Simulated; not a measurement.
Geometry optimisation, DFT PBE, scalar-relativistic, plane waves, PAW.

Input file:

```yaml
crystal:
  lattice:
    - [8.591347, 0.0, 0.0]
    - [0.0, 8.591347, 0.0]
    - [0.0, 0.0, 17.05]
  atoms:
    - { symbol: Al, position: [0.0, 0.0, 0.058651] }
    - { symbol: Al, position: [0.3333333, 0.0, 0.058651] }
    - { symbol: Al, position: [0.6666667, 0.0, 0.058651] }
    - { symbol: Al, position: [0.0, 0.3333333, 0.058651] }
    - { symbol: Al, position: [0.3333333, 0.3333333, 0.058651] }
    - { symbol: Al, position: [0.6666667, 0.3333333, 0.058651] }
    - { symbol: Al, position: [0.0, 0.6666667, 0.058651] }
    - { symbol: Al, position: [0.3333333, 0.6666667, 0.058651] }
    - { symbol: Al, position: [0.6666667, 0.6666667, 0.058651] }
    - { symbol: Al, position: [0.1666667, 0.1666667, 0.1774194] }
    - { symbol: Al, position: [0.5, 0.1666667, 0.1774194] }
    - { symbol: Al, position: [0.8333333, 0.1666667, 0.1774194] }
    - { symbol: Al, position: [0.1666667, 0.5, 0.1774194] }
    - { symbol: Al, position: [0.5, 0.5, 0.1774194] }
    - { symbol: Al, position: [0.8333333, 0.5, 0.1774194] }
    - { symbol: Al, position: [0.1666667, 0.8333333, 0.1774194] }
    - { symbol: Al, position: [0.5, 0.8333333, 0.1774194] }
    - { symbol: Al, position: [0.8333333, 0.8333333, 0.1774194] }
    - { symbol: Al, position: [0.0, 0.0, 0.2961877] }
    - { symbol: Al, position: [0.3333333, 0.0, 0.2961877] }
    - { symbol: Al, position: [0.6666667, 0.0, 0.2961877] }
    - { symbol: Al, position: [0.0, 0.3333333, 0.2961877] }
    - { symbol: Al, position: [0.3333333, 0.3333333, 0.2961877] }
    - { symbol: Al, position: [0.6666667, 0.3333333, 0.2961877] }
    - { symbol: Al, position: [0.0, 0.6666667, 0.2961877] }
    - { symbol: Al, position: [0.3333333, 0.6666667, 0.2961877] }
    - { symbol: Al, position: [0.6666667, 0.6666667, 0.2961877] }
    - { symbol: Si, position: [0.8313078, 0.8435864, 0.4557185] }
    - { symbol: H, position: [0.9081016, 0.7004369, 0.4268129] }
    - { symbol: H, position: [0.9168222, 0.9815368, 0.4268129] }
    - { symbol: H, position: [0.669081, 0.8486338, 0.4268129] }
    - { symbol: H, position: [0.8313078, 0.8435864, 0.542522] }
basis:
  ecutwfc: 420.0
kpoints:
  mp_grid: { grid: [3, 3, 1] }
hamiltonian:
  xc: pbe
  pseudopotentials: { kind: paw, paw: { folder: soft_1 } }
scf:
  occupations: { method: fermi_dirac, width: 0.05 }
  lower_state_search: "off"
relax:
  f_tol: 0.03
  max_steps: 60
  adjacent_minimum: "off"
  constraints: [{ sites: [0, 1, 2, 3, 4, 5, 6, 7, 8] }]
```

Run as:

```bash
$ dft run input.yaml --threads 4 --pin off --max-ram 10240MiB --backend cpu --events-out ev --progress --plain --runs-dir out
```

Where does it end, and by what steps?

The forces met the threshold. The force dipped under the threshold on the way, but the program's further checks kept it going. Limits of this set-up: coarse k mesh, thin slab, slab without dipole correction, odd electron count without spin, no dispersion correction for a molecule that may bind weakly. After 11 steps the energy has fallen by 0.938 eV; H32 moved furthest, 1.81 Å.

```
step  energy less start (eV)  largest force component (eV/Å)  accepted
   0                  0.0000                           1.015       yes
   1                 -0.3111                           0.314       yes
   2                 -0.5088                           0.213       yes
   3                 -0.6696                           0.176       yes
   4                 -0.7812                           0.108       yes
   5                 -0.8530                           0.068       yes
   6                 -0.8966                           0.039       yes
   7                 -0.9203                           0.042       yes
   8                 -0.9319                           0.016       yes
   9                 -0.9358                           0.025       yes
  10                 -0.9375                           0.015       yes
  11                 -0.9377                           0.004       yes
```

```xyz
32
Lattice="8.5913 0.0000 0.0000 0.0000 8.5913 0.0000 0.0000 0.0000 17.0500" Properties=species:S:1:pos:R:3
Al 0.000 0.000 1.000
Al 2.864 0.000 1.000
Al 5.728 0.000 1.000
Al 0.000 2.864 1.000
Al 2.864 2.864 1.000
Al 5.728 2.864 1.000
Al 0.000 5.728 1.000
Al 2.864 5.728 1.000
Al 5.728 5.728 1.000
Al 1.432 1.432 3.118
Al 4.296 1.432 3.118
Al 7.160 1.432 3.118
Al 1.432 4.296 3.118
Al 4.296 4.296 3.118
Al 7.160 4.296 3.118
Al 1.432 7.160 3.118
Al 4.296 7.160 3.118
Al 7.160 7.160 3.119
Al 0.000 0.000 5.238
Al 2.864 0.000 5.236
Al 5.728 0.000 5.237
Al 0.000 2.864 5.236
Al 2.864 2.864 5.236
Al 5.728 2.864 5.236
Al 0.000 5.728 5.238
Al 2.864 5.728 5.236
Al 5.728 5.728 5.237
Si 7.214 7.277 9.568
H 7.865 6.037 9.053
H 7.962 8.470 9.076
H 5.806 7.338 9.077
H 7.221 7.263 11.061
```

Time of the run: 110 s on 4 threads of Arm Neoverse V2, on a shared host, peak memory 2.1 GiB.
